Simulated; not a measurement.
All-electron atom: the neptunium ion Np41+ in [Kr] 4d10 4f6 (the NIST ground configuration).

All-electron calculation, scalar-relativistic Kohn-Sham, LB94 model potential, spin-polarised, spherical densities, finite nucleus; open shells are filled with parallel spins first (spin-orbit coupling, left out, can overturn this in heavy ions); Fermi nuclear charge, rms radius 5.7436 fm. Program: a radial shooting solver on a logarithmic mesh with Libxc functionals.

Energy parts (eV):
part                   energy
kinetic             897214.46
electron-nucleus  -1829819.30
Hartree             188392.96
(The LB94 potential has no energy functional, so no total or exchange-correlation energy is given.)

Orbitals (lengths in bohr, moments of r in powers of bohr; <r^-3> diverges for s and p1/2; r(max) is where P^2 peaks):
[
 {"orbital": "1s up", "occ.": "1", "eigenvalue (eV)": "-121063.8", "<r^-3>": "-", "<r^4>": "1.839e-07", "<r^2>": "0.0002533", "r(max)": "0.007964"},
 {"orbital": "1s down", "occ.": "1", "eigenvalue (eV)": "-121063.8", "<r^-3>": "-", "<r^4>": "1.839e-07", "<r^2>": "0.0002533", "r(max)": "0.007964"},
 {"orbital": "2s up", "occ.": "1", "eigenvalue (eV)": "-24107.87", "<r^-3>": "-", "<r^4>": "0.00002501", "<r^2>": "0.003775", "r(max)": "0.04746"},
 {"orbital": "2s down", "occ.": "1", "eigenvalue (eV)": "-24108.19", "<r^-3>": "-", "<r^4>": "0.00002501", "<r^2>": "0.003775", "r(max)": "0.04746"},
 {"orbital": "2p up", "occ.": "3", "eigenvalue (eV)": "-20259.30", "<r^-3>": "50050", "<r^4>": "0.00002297", "<r^2>": "0.003391", "r(max)": "0.04066"},
 {"orbital": "2p down", "occ.": "3", "eigenvalue (eV)": "-20259.58", "<r^-3>": "50050", "<r^4>": "0.00002297", "<r^2>": "0.003391", "r(max)": "0.04066"},
 {"orbital": "3s up", "occ.": "1", "eigenvalue (eV)": "-7340.581", "<r^-3>": "-", "<r^4>": "0.0008664", "<r^2>": "0.02401", "r(max)": "0.1343"},
 {"orbital": "3s down", "occ.": "1", "eigenvalue (eV)": "-7339.485", "<r^-3>": "-", "<r^4>": "0.0008636", "<r^2>": "0.02398", "r(max)": "0.1342"},
 {"orbital": "3p up", "occ.": "3", "eigenvalue (eV)": "-6272.108", "<r^-3>": "12300", "<r^4>": "0.001031", "<r^2>": "0.02574", "r(max)": "0.1372"},
 {"orbital": "3p down", "occ.": "3", "eigenvalue (eV)": "-6270.402", "<r^-3>": "12320", "<r^4>": "0.001026", "<r^2>": "0.02569", "r(max)": "0.1371"},
 {"orbital": "3d up", "occ.": "5", "eigenvalue (eV)": "-5363.375", "<r^-3>": "1354", "<r^4>": "0.0007890", "<r^2>": "0.02138", "r(max)": "0.1121"},
 {"orbital": "3d down", "occ.": "5", "eigenvalue (eV)": "-5362.394", "<r^-3>": "1356", "<r^4>": "0.0007848", "<r^2>": "0.02133", "r(max)": "0.1121"},
 {"orbital": "4s up", "occ.": "1", "eigenvalue (eV)": "-2986.275", "<r^-3>": "-", "<r^4>": "0.01516", "<r^2>": "0.1038", "r(max)": "0.2933"},
 {"orbital": "4s down", "occ.": "1", "eigenvalue (eV)": "-2973.742", "<r^-3>": "-", "<r^4>": "0.01522", "<r^2>": "0.1040", "r(max)": "0.2934"},
 {"orbital": "4p up", "occ.": "3", "eigenvalue (eV)": "-2619.488", "<r^-3>": "3620", "<r^4>": "0.01982", "<r^2>": "0.1180", "r(max)": "0.3115"},
 {"orbital": "4p down", "occ.": "3", "eigenvalue (eV)": "-2607.773", "<r^-3>": "3601", "<r^4>": "0.01994", "<r^2>": "0.1184", "r(max)": "0.3117"},
 {"orbital": "4d up", "occ.": "5", "eigenvalue (eV)": "-2266.577", "<r^-3>": "381.8", "<r^4>": "0.02205", "<r^2>": "0.1221", "r(max)": "0.3101"},
 {"orbital": "4d down", "occ.": "5", "eigenvalue (eV)": "-2255.080", "<r^-3>": "379.9", "<r^4>": "0.02223", "<r^2>": "0.1225", "r(max)": "0.3103"},
 {"orbital": "4f up", "occ.": "6", "eigenvalue (eV)": "-1919.023", "<r^-3>": "92.67", "<r^4>": "0.01836", "<r^2>": "0.1069", "r(max)": "0.2590"},
 {"orbital": "4f down", "occ.": "0", "eigenvalue (eV)": "-1907.869", "<r^-3>": "92.91", "<r^4>": "0.01851", "<r^2>": "0.1071", "r(max)": "0.2586"},
 {"orbital": "5s up", "occ.": "0", "eigenvalue (eV)": "-1603.196", "<r^-3>": "-", "<r^4>": "0.1494", "<r^2>": "0.3337", "r(max)": "0.5531"},
 {"orbital": "5s down", "occ.": "0", "eigenvalue (eV)": "-1597.981", "<r^-3>": "-", "<r^4>": "0.1506", "<r^2>": "0.3350", "r(max)": "0.5541"},
 {"orbital": "5p up", "occ.": "0", "eigenvalue (eV)": "-1450.080", "<r^-3>": "1425", "<r^4>": "0.1937", "<r^2>": "0.3789", "r(max)": "0.5914"},
 {"orbital": "5p down", "occ.": "0", "eigenvalue (eV)": "-1445.348", "<r^-3>": "1419", "<r^4>": "0.1955", "<r^2>": "0.3807", "r(max)": "0.5926"}
]

The highest occupied level is 4f up at -1919.0 eV. The electron density at the nucleus is 7.466e+06 e/bohr^3 (large components only). Spin moment in Bohr magnetons: 6. The spin density at the nucleus is -30.3 e/bohr^3 (1s 0.3, 2s 10.7, 3s -141.6, 4s 100.3).

Cost: the run behind this took 0.44 s on one thread (processor not recorded).
